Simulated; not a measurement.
# Energy profile

The step: CF₄ ([F][C]([F])([F])[F]) + GeH₃ → CF₃ ([F][C]([F])[F]) + GeH₃F ([F][GeH3]); bonds formed: F1–Ge6; bonds broken: F1–C2 (atoms numbered as in the saddle structure below).

```tsv
atom	x (Å)	y (Å)	z (Å)
F1	-0.0148	0.0405	-0.1822
C2	-0.1503	0.4108	-1.8488
F3	-0.7082	-0.6155	-2.4318
F4	-0.8916	1.4804	-1.9513
F5	1.0564	0.6200	-2.3008
Ge6	0.1511	-0.4128	1.8581
H7	0.3669	0.9196	2.5881
H8	1.3549	-1.3534	2.0027
H9	-1.1644	-1.0896	2.2660
```

Electronic energies by CCSD(T) at an estimated basis limit (MP2 extrapolated from triple and quadruple zeta, plus CCSD(T) − MP2 in triple zeta), on PBE0-D4/def2-TZVP structures; CH3F4Ge, doublet; no counterpoise correction; spin–orbit coupling, which lowers free halogen atoms and radicals such as OH and SH, is left out. Computed with an electronic-structure code (basis: def2-TZVPP and def2-QZVPP); correlated methods freeze the cores; orbitals are unrestricted. Filled d shells of the heavier atoms are correlated. The def2 sets are not built for correlating such inner shells, so the correlated values are less sure here. Extrapolation: Hartree–Fock as exp(−7.88 √X), correlation as X^−2.97.

Question: Give the profile in eV, counted from the separated reactants. (Judge from chemistry; the value comes from the calculation.)

Answer: The calculation gives:
```csv
point,eV
"separated: CF4 (linked as [F][C]([F])([F])[F]; F1, C2, F3, F4, F5; singlet) + GeH3 (Ge6, H7, H8, H9; doublet)",0.000
start structure,-0.027
saddle,1.813
end structure,0.061
"separated: GeH3F (linked as [F][GeH3]; F1, Ge6, H7, H8, H9; singlet) + CF3 (linked as [F][C]([F])[F]; C2, F3, F4, F5; doublet)",0.106
```

The T1 diagnostic stays at or below 0.020. ⟨S²⟩ of the unrestricted Hartree–Fock references: 0.75 to 0.84 (a pure state has 0.75). The unrestricted reference is spin-contaminated, which hurts MP2 most.

Radical steps of this kind take place in plasma deposition and etching.

For scale, one of the runs: CCSD(T)/def2-TZVPP, 245 basis functions (an equivalent command: `dft run in.yaml --threads 3 --backend cuda`). Hardware: 3 CPU threads and a share of one NVIDIA H100, shared host. Wall time 36 s; peak host memory 1.6 GiB.
